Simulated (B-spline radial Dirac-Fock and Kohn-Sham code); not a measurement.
# X-ray scattering factor of Rn²⁴⁺

System: Rn²⁴⁺, [Kr] 4d10 4f14 5s2.

Input of the calculation (task.json; shells as n, l, electrons):

```json
{"items": [{
  "Z": 86,
  "q": 24,
  "cfg": [[1, 0, 2], [2, 0, 2], [2, 1, 6], [3, 0, 2], [3, 1, 6], [3, 2, 10], [4, 0, 2], [4, 1, 6], [4, 2, 10], [4, 3, 14], [5, 0, 2]],
  "A": 222,
  "rrms": 5.6915,
  "do": ["scatter"],
  "s": [0.0, 0.05, 0.1, 0.15, 0.2, 0.25, 0.3, 0.35, 0.4, 0.45, 0.5, 0.6, 0.7, 0.8, 0.9, 1.0, 1.1, 1.2, 1.4, 1.6, 1.8, 2.0, 2.5, 3.0, 3.5, 4.0, 5.0, 6.0],
  "pz": [0, 0.1, 0.2, 0.3, 0.4, 0.5, 0.6, 0.8, 1.0, 1.2, 1.4, 1.6, 1.8, 2.0, 2.5, 3.0, 4.0, 5.0, 7.0, 10.0, 15.0, 20.0, 30.0, 40.0, 60.0, 100.0],
  "hv_scatter": [1000, 5000, 20000, 50000, 100000, 200000, 500000, 1000000]
}]}
```

Command: `python xray_run.py task.json out`

Level of theory: configuration-average Dirac-Fock orbitals; an atomic code on a B-spline grid. f₀ is the Fourier transform of the spherical electron density, S the Waller-Hartree incoherent function, and s = sin θ/λ.

```
s (Å⁻¹)      f₀       S
      0  62.000   0.000
   0.05  61.869   0.118
    0.1  61.477   0.465
   0.15  60.834   1.023
    0.2  59.954   1.763
   0.25  58.854   2.652
    0.3  57.557   3.653
   0.35  56.087   4.731
    0.4  54.473   5.857
   0.45  52.742   7.006
    0.5  50.921   8.161
    0.6  47.118  10.450
    0.7  43.260  12.684
    0.8  39.504  14.861
    0.9  35.963  16.973
      1  32.712  19.007
    1.1  29.789  20.948
    1.2  27.205  22.784
    1.4  23.012  26.153
    1.6  19.946  29.194
    1.8  17.740  31.994
      2  16.129  34.587
    2.5  13.384  40.073
      3  11.197  44.086
    3.5   9.224  46.994
      4   7.611  49.219
      5   5.638  52.482
      6   4.706  54.740
```

f₀ starts at the number of electrons, 62, and has fallen to half at s ≈ 1.06 Å⁻¹. The sum of ⟨r²⟩ over the electrons is 7.147 bohr².
